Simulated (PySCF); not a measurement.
trans-ethylamine (C$_{2}$H$_{7}$N), singlet, at a GFN2-xTB geometry; PySCF with M062X/6-31+G*, IEF-PCM(chloroform).

PySCF was given this input:
```python
from pyscf import gto, scf, dft, solvent

mol = gto.Mole()
mol.atom = '''
    C     1.213476   -0.334892   -0.000539
    C    -0.015114    0.579597   -0.000651
    N    -1.290446   -0.114699    0.001112
    H     2.125830    0.255879   -0.001908
    H     1.214788   -0.970561    0.883829
    H     1.213446   -0.972580   -0.883454
    H     0.006256    1.221171   -0.885941
    H     0.007600    1.223192    0.883138
    H    -1.361863   -0.710282    0.820130
    H    -1.363106   -0.712151   -0.816435
'''
mol.basis = '6-31+g*'
mol.charge = 0
mol.spin = 0
mol.verbose = 4
mol.build()

mf = dft.RKS(mol)
mf.xc = 'm062x'
mf = mf.PCM()
mf.with_solvent.method = 'IEF-PCM'
mf.with_solvent.eps = 4.7113
mf.with_solvent.vdw_scale = 1.1
mf.kernel()
```

**Question.** Write the output that PySCF gives for this input, abridged.

**Answer.** 
```
PySCF version 2.14.0

[INPUT] verbose = 4
[INPUT] num. atoms = 10
[INPUT] num. electrons = 26
[INPUT] charge = 0
[INPUT] spin (= nelec alpha-beta = 2S) = 0
[INPUT] symmetry False subgroup None
[INPUT] Mole.unit = angstrom
[INPUT] Symbol           X                Y                Z      unit          X                Y                Z       unit  Magmom
[INPUT]  1 C      1.213476000000  -0.334892000000  -0.000539000000 AA    2.293137298733  -0.632854161308  -0.001018562381 Bohr   0.0
[INPUT]  2 C     -0.015114000000   0.579597000000  -0.000651000000 AA   -0.028561320647   1.095279592620  -0.001230211707 Bohr   0.0
[INPUT]  3 N     -1.290446000000  -0.114699000000   0.001112000000 AA   -2.438589518540  -0.216749696761   0.002101375451 Bohr   0.0
[INPUT]  4 H      2.125830000000   0.255879000000  -0.001908000000 AA    4.017236487384   0.483541231028  -0.003605597446 Bohr   0.0
[INPUT]  5 H      1.214788000000  -0.970561000000   0.883829000000 AA    2.295616619408  -1.834094477184   1.670194750948 Bohr   0.0
[INPUT]  6 H      1.213446000000  -0.972580000000  -0.883454000000 AA    2.293080606949  -1.837909834229  -1.669486103652 Bohr   0.0
[INPUT]  7 H      0.006256000000   1.221171000000  -0.885941000000 AA    0.011822126635   2.307678741261  -1.674185852523 Bohr   0.0
[INPUT]  8 H      0.007600000000   1.223192000000   0.883138000000 AA    0.014361918547   2.311497877759   1.668888950196 Bohr   0.0
[INPUT]  9 H     -1.361863000000  -0.710282000000   0.820130000000 AA   -2.573548089179  -1.342238451208   1.549821086540 Bohr   0.0
[INPUT] 10 H     -1.363106000000  -0.712151000000  -0.816435000000 AA   -2.575897018751  -1.345770349335  -1.542838548509 Bohr   0.0

nuclear repulsion = 83.1070316045299
number of shells = 38
number of NR pGTOs = 121
number of NR cGTOs = 68
basis = 6-31+g*
ecp = {}

******** <class 'pyscf.solvent._attach_solvent.PCMRKS'> ********
method = PCMRKS
initial guess = minao
damping factor = 0
level_shift factor = 0
DIIS = <class 'pyscf.scf.diis.CDIIS'>
diis_start_cycle = 1
diis_space = 8
diis_damp = 0
SCF conv_tol = 1e-09
SCF conv_tol_grad = None
SCF max_cycles = 50
direct_scf = True
direct_scf_tol = 1e-13
XC library pyscf.dft.libxc version 7.1.2
    S. Lehtola, C. Steigemann, M. J. T. Oliveira, and M. A. L. Marques,  SoftwareX 7, 1–5 (2018)
XC functionals = m062x
    Y. Zhao and D. G. Truhlar,  Theor. Chem. Acc. 120, 215 (2008)
    Y. Zhao and D. G. Truhlar,  Theor. Chem. Acc. 120, 215 (2008)
radial grids:
    Treutler-Ahlrichs [JCP 102, 346 (1995); DOI:10.1063/1.469408] (M4) radial grids

becke partition: Becke, JCP 88, 2547 (1988); DOI:10.1063/1.454033
pruning grids: <function nwchem_prune>
grids dens level: 3
symmetrized grids: False
atomic radii adjust function: <function treutler_atomic_radii_adjust>
small_rho_cutoff = 0
******** <class 'pyscf.solvent.pcm.PCM'> (In testing) ********

WARN: PCM is an experimental feature. It is still in testing.
Features and APIs may be changed in the future.

lebedev_order = 29 (302 grids per sphere)
eps = 4.7113
frozen = False
Set gradient conv threshold to 3.16228e-05
Initial guess from minao.
tot grids = 110800
PCM E_diel = -0.000567021697109138
Solvent Energy = -0.000567021697109138
init E= -135.287423460965
  HOMO = -0.281330923707823  LUMO = 0.0116565268417435  gap/eV = 7.97259
PCM E_diel = -0.00938128063488678
Solvent Energy = -0.00938128063488678
cycle= 1 E= -135.083813822554  delta_E= 0.204  |g|= 0.274  |ddm|= 2.48
  HOMO = -0.25962188018193  LUMO = 0.0348277764116456  gap/eV = 8.01238
PCM E_diel = -0.00692770581121764
Solvent Energy = -0.00692770581121764
cycle= 2 E= -135.093148670454  delta_E= -0.00933  |g|= 0.217  |ddm|= 0.551
  HOMO = -0.30766721372204  LUMO = 0.0318002522850609  gap/eV = 9.23738
PCM E_diel = -0.00791550747171267
Solvent Energy = -0.00791550747171267
cycle= 3 E= -135.103562716709  delta_E= -0.0104  |g|= 0.0352  |ddm|= 0.223
  HOMO = -0.302207699357706  LUMO = 0.032294846127281  gap/eV = 9.10228
PCM E_diel = -0.00794635983360823
Solvent Energy = -0.00794635983360823
cycle= 4 E= -135.103820527329  delta_E= -0.000258  |g|= 0.0114  |ddm|= 0.0431
  HOMO = -0.302811516735932  LUMO = 0.0323499093747421  gap/eV = 9.12021
PCM E_diel = -0.00802490913282749
Solvent Energy = -0.00802490913282749
cycle= 5 E= -135.103851354324  delta_E= -3.08e-05  |g|= 0.00311  |ddm|= 0.016
  HOMO = -0.302708983604909  LUMO = 0.0323215854823884  gap/eV = 9.11665
PCM E_diel = -0.00802562539475714
Solvent Energy = -0.00802562539475714
cycle= 6 E= -135.103854303819  delta_E= -2.95e-06  |g|= 0.00038  |ddm|= 0.00444
  HOMO = -0.302721234698435  LUMO = 0.0323226772607934  gap/eV = 9.11701
PCM E_diel = -0.00803802421163667
Solvent Energy = -0.00803802421163667
cycle= 7 E= -135.103854416589  delta_E= -1.13e-07  |g|= 7.76e-05  |ddm|= 0.00214
  HOMO = -0.302727454074027  LUMO = 0.0323238949570235  gap/eV = 9.11721
PCM E_diel = -0.00804030659663267
Solvent Energy = -0.00804030659663267
cycle= 8 E= -135.103854421795  delta_E= -5.21e-09  |g|= 2.73e-05  |ddm|= 0.000336
  HOMO = -0.302724603557184  LUMO = 0.0323246228235967  gap/eV = 9.11715
PCM E_diel = -0.00804073495899187
Solvent Energy = -0.00804073495899187
cycle= 9 E= -135.103854422111  delta_E= -3.17e-10  |g|= 1.22e-05  |ddm|= 6.83e-05
  HOMO = -0.302725676039212  LUMO = 0.0323244828649023  gap/eV = 9.11718
PCM E_diel = -0.00804078324928753
Solvent Energy = -0.00804078324928753
Extra cycle  E= -135.103854422129  delta_E= -1.76e-11  |g|= 1.04e-05  |ddm|= 2.43e-05
converged SCF energy = -135.103854422129
```
